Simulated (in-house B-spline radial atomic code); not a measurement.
Spin-orbit splittings of orbital energies (j = l + 1/2 less j = l - 1/2) and ratios of mean radii (lower j over upper j) along the 23-electron series, configuration [Ar] 3d5. Computed with an all-electron radial atomic-structure program (B-spline basis): Dirac-Hartree-Fock, average of the configuration, finite nuclei.

For ions that NIST doesn't list, the configuration is carried over from the isoelectronic series.

| ion | Z | splitting of 2p (eV) | radius ratio of 2p | splitting of 3p (eV) | radius ratio of 3p | splitting of 3d (eV) | radius ratio of 3d |
| --- | --- | --- | --- | --- | --- | --- | --- |
| Sg83+ | 106 | 8061.15 | 0.74367 | 2101.45 | 0.8459 | 395.99 | 0.95135 |
| Bh84+ | 107 | 8485.09 | 0.73728 | 2214.92 | 0.84184 | 413.45 | 0.95035 |
| Hs85+ | 108 | ? | ? | ? | ? | ? | ? |
| Mt86+ | 109 | 9399.56 | 0.72406 | 2459.82 | 0.83341 | 450.16 | 0.94831 |
| Ds87+ | 110 | 9892.75 | 0.71722 | 2591.94 | 0.82903 | 469.43 | 0.94727 |
| Rg88+ | 111 | ? | ? | ? | ? | ? | ? |
| Cn89+ | 112 | 10959.2 | 0.70304 | 2877.67 | 0.81991 | 509.88 | 0.94515 |
| Fl91+ | 114 | 12143 | 0.68817 | 3194.78 | 0.81027 | 552.96 | 0.94299 |
| Mc92+ | 115 | 12784.1 | 0.68046 | 3366.45 | 0.80524 | 575.53 | 0.94189 |
| Lv93+ | 116 | ? | ? | ? | ? | ? | ? |
| Ts94+ | 117 | 14174.7 | 0.66445 | 3738.54 | 0.79476 | 622.8 | 0.93966 |
| Og95+ | 118 | 14929.7 | 0.65614 | 3940.34 | 0.78929 | 647.54 | 0.93852 |

(1) Fill in the row of Hs85+.

(2) Fill in the row of Rg88+.

(3) Fill in the row of Lv93+.

(4) With what power of Z does the column «splitting of 3p (eV)» change over this range?

## Answers

(1) splitting of 2p (eV): 8930.99; radius ratio of 2p: 0.73074; splitting of 3p (eV): 2334.32; radius ratio of 3p: 0.83768; splitting of 3d (eV): 431.5; radius ratio of 3d: 0.94933.

(2) splitting of 2p (eV): 10412.3; radius ratio of 2p: 0.71021; splitting of 3p (eV): 2731.13; radius ratio of 3p: 0.82453; splitting of 3d (eV): 489.33; radius ratio of 3d: 0.94621.

(3) splitting of 2p (eV): 13460.3; radius ratio of 2p: 0.67256; splitting of 3p (eV): 3547.44; radius ratio of 3p: 0.80008; splitting of 3d (eV): 598.81; radius ratio of 3d: 0.94078.

(4) A fit of the logarithm of its size against log Z from Z = 106 to 118 has slope 5.86. An unscreened hydrogenic electron would give 4 at low Z; screening makes the apparent power larger near the neutral end, and relativity raises it again at high Z.

Timing: 12 timed runs behind this needed 0.34 to 0.89 s of wall time each (median 0.52 s), on one thread (processor not recorded).
